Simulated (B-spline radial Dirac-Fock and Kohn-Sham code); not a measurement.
**EELS cross sections of the Cd M4 (3d3/2) edge**

System: atomic cadmium in the configuration [Kr] 4d10 5s2. Method: the first Born approximation with generalised oscillator strengths from a Dirac-Hartree-Slater potential (longitudinal and transverse terms; continuum final states only, so no white lines or fine structure). Computed with a B-spline atomic structure program. The edge is taken at 411.9 eV (tabulated value).

Generalised oscillator strength df/dE of the whole subshell in 10⁻³ per eV, against momentum transfer:

```tsv
q (1/a₀)	15 eV above	20 eV above	150 eV above	300 eV above
0.0400	1.05	2.07	10.6	6.67
0.0527	1.05	2.07	10.6	6.67
0.0695	1.05	2.07	10.6	6.67
0.0916	1.05	2.07	10.6	6.67
0.121	1.05	2.07	10.6	6.67
0.159	1.06	2.07	10.6	6.67
0.210	1.06	2.06	10.6	6.67
0.277	1.06	2.06	10.6	6.67
0.365	1.07	2.06	10.6	6.66
0.481	1.07	2.05	10.5	6.66
0.634	1.08	2.05	10.4	6.66
0.836	1.10	2.03	10.3	6.65
1.10	1.13	2.01	10.0	6.63
1.45	1.18	1.98	9.61	6.58
1.91	1.24	1.92	8.89	6.47
2.52	1.30	1.82	7.76	6.20
3.33	1.28	1.64	6.11	5.58
4.39	1.10	1.30	4.08	4.39
5.78	0.731	0.832	2.17	2.70
7.62	0.351	0.389	0.904	1.21
10.0	0.132	0.143	0.324	0.439
13.2	0.0507	0.0540	0.111	0.152
17.5	0.0174	0.0185	0.0327	0.0449
23.0	0.00402	0.00430	0.00678	0.00925
30.3	0.000613	0.000653	0.000962	0.00129
40.0	6.33e-05	6.63e-05	9.37e-05	0.000124
```

As q goes to zero the values tend to the optical oscillator strength. At 300 eV above the edge the largest value on this grid is at q = 0.0400 per a₀; a free electron at rest would take up the loss of 712 eV at q = 7.23 per a₀, where the Bethe ridge forms once the loss is well above the edge energy.
